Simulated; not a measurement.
C₁₀H₆F₁₂FeO₆⁺, that is cis-Fe(H2O)2(hfac)2 with one electron fewer. The state is a quartet with charge 1. Geometry PBE-D4/def2-SVP, that of the neutral quintet; atoms count from 1.

Cartesian coordinates in Å:
```
Fe 0.564 -0.052 0.062
O 2.690 0.633 -0.043
H 3.093 -0.196 0.293
H 2.642 1.190 0.765
O 1.805 -1.897 0.758
H 1.639 -2.305 -0.125
H 1.342 -2.468 1.399
O -0.207 1.293 -1.155
C -0.347 1.241 -2.419
C -1.014 2.489 -3.026
F -0.271 3.584 -2.768
F -2.234 2.674 -2.485
F -1.160 2.390 -4.366
C 0.033 0.178 -3.268
C 0.623 -0.992 -2.771
C 1.008 -2.121 -3.739
F 0.404 -3.273 -3.373
F 2.343 -2.329 -3.697
F 0.665 -1.854 -5.014
O 0.903 -1.248 -1.547
H -0.151 0.265 -4.344
O 0.916 0.837 1.874
C 0.139 0.873 2.888
C 0.672 1.737 4.044
F 1.881 1.279 4.440
F -0.146 1.733 5.116
F 0.827 3.013 3.637
C -1.091 0.213 3.031
C -1.630 -0.580 1.995
C -2.981 -1.286 2.210
F -2.813 -2.626 2.136
F -3.858 -0.923 1.256
F -3.525 -1.002 3.413
O -1.108 -0.797 0.856
H -1.652 0.324 3.966
```

Single mean-field runs in def2-TZVP are fitted with def2-universal-jkfit. The charge 1 quartet is spin-contaminated (final ⟨S²⟩ up to 4.08, 3.75 for a pure state). At PBE0-D4/def2-TZVP a sextet of charge 1 lies 1.63 eV below the quartet, each at its own geometry.

(1) Estimate the Mulliken populations of the heavy atoms from the PBE0/def2-TZVP orbitals of the program.

(2) Where does the spin sit?

(3) And the Mayer bond orders between heavy atoms (over 0.3)?

Results:

(1) 
| atom | charge (e) | spin (α − β) | d electrons |
| --- | --- | --- | --- |
| Fe1 | 0.75 | 3.27 | 6.19 |
| O2 | -0.53 | 0.01 | – |
| O5 | -0.59 | 0.03 | – |
| O8 | -0.40 | 0.04 | – |
| C9 | 0.39 | -0.01 | – |
| C10 | 0.45 | 0.00 | – |
| F11 | -0.12 | 0.00 | – |
| F12 | -0.12 | 0.00 | – |
| F13 | -0.13 | 0.00 | – |
| C14 | -0.41 | -0.03 | – |
| C15 | 0.40 | 0.01 | – |
| C16 | 0.43 | -0.01 | – |
| F17 | -0.13 | 0.00 | – |
| F18 | -0.13 | 0.00 | – |
| F19 | -0.13 | 0.00 | – |
| O20 | -0.42 | -0.08 | – |
| O22 | -0.39 | -0.11 | – |
| C23 | 0.36 | 0.01 | – |
| C24 | 0.44 | -0.02 | – |
| F25 | -0.13 | 0.00 | – |
| F26 | -0.12 | 0.00 | – |
| F27 | -0.12 | 0.00 | – |
| C28 | -0.39 | -0.01 | – |
| C29 | 0.34 | 0.00 | – |
| C30 | 0.45 | -0.01 | – |
| F31 | -0.13 | 0.00 | – |
| F32 | -0.12 | 0.00 | – |
| F33 | -0.13 | 0.00 | – |
| O34 | -0.34 | -0.08 | – |
Mulliken values depend strongly on the basis.

(2) Summed by element: Fe 3.27, O -0.20, H 0.00, C -0.05, F -0.02, of 3 unpaired in all. Largest on single atoms: Fe1 3.27, O22 -0.11, O34 -0.08.

(3) Fe1–O2 0.39 (2.24 Å); Fe1–O8 0.62 (1.97 Å); Fe1–O20 0.52 (2.03 Å); Fe1–O22 0.53 (2.05 Å); Fe1–O34 0.59 (1.99 Å); O8–C9 1.36 (1.27 Å); C9–C10 1.00 (1.54 Å); C9–C14 1.29 (1.41 Å); C10–F11 1.16 (1.35 Å); C10–F12 1.16 (1.35 Å); C10–F13 1.16 (1.35 Å); C14–C15 1.38 (1.40 Å); C15–C16 0.99 (1.54 Å); C15–O20 1.31 (1.28 Å); C16–F17 1.16 (1.35 Å); C16–F18 1.16 (1.35 Å); C16–F19 1.17 (1.35 Å); O22–C23 1.35 (1.28 Å); C23–C24 0.98 (1.54 Å); C23–C28 1.37 (1.40 Å); C24–F25 1.15 (1.35 Å); C24–F26 1.17 (1.35 Å); C24–F27 1.17 (1.35 Å); C28–C29 1.31 (1.41 Å); C29–C30 0.99 (1.54 Å); C29–O34 1.38 (1.27 Å); C30–F31 1.15 (1.35 Å); C30–F32 1.17 (1.35 Å); C30–F33 1.16 (1.35 Å).
